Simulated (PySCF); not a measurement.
Compound: W(C(OMe)Me)(CO)5, C₈H₆O₆W (singlet state).
SMILES: `C[O+]=[C-](C)->[W](<-[C-]#[O+])(<-[C-]#[O+])(<-[C-]#[O+])(<-[C-]#[O+])<-[C-]#[O+]`

The closed-shell ground state was solved at several levels (PySCF, density fitting, gas phase). Geometry: PBE0-D3(BJ)/def2-SVP; no solvent, vibrations or thermal averaging. Atoms past krypton carry effective core potentials; spin–orbit coupling is left out.

| level | basis functions | total energy (Eh) | HOMO (eV) | LUMO (eV) | gap (eV) | dipole (D) |
| --- | --- | --- | --- | --- | --- | --- |
| KT2/pcSseg-1 (def2-TZVP on W) | 308 | -839.3472 | -5.62 | -3.00 | 2.62 | 4.16 |
| PBE0/pcSseg-1 (def2-TZVP on W) | 308 | -826.0805 | -6.34 | -2.14 | 4.20 | 4.22 |

**Question.** What might CAM-B3LYP/def2-SVPD (381 basis functions) give for the same quantities?

**Answer.** Total energy -826.0614 Eh, HOMO -7.38 eV, LUMO -1.12 eV, gap 6.26 eV, dipole 4.26 D.

**Question.** Over all these levels, which gives the widest orbital gap and which the narrowest?

**Answer.** CAM-B3LYP/def2-SVPD (range-separated hybrid) has the widest, 6.26 eV, and KT2/pcSseg-1 (def2-TZVP on W) (GGA) the narrowest, 2.62 eV. Functional and basis both differ between the two, so the spread mixes both effects.

**Question.** How far do the dipole and the HOMO energy spread over the levels?

**Answer.** The dipole runs from 4.16 to 4.26 D (mean 4.21 D) and the HOMO from -7.38 to -5.62 eV.

Wall time of the runs with 21 atoms in the input: KT2/pcSseg-1 W:def2-TZVP NMR shielding, 64 s; PBE0/pcSseg-1 W:def2-TZVP NMR shielding, 78 s; TDDFT CAM-B3LYP/def2-SVPD, 2.7 min. They ran on 2 threads of AMD EPYC 9R45. The times give a sense of scale, and aren't a controlled comparison. The hosts were shared with other jobs, which can slow a run.
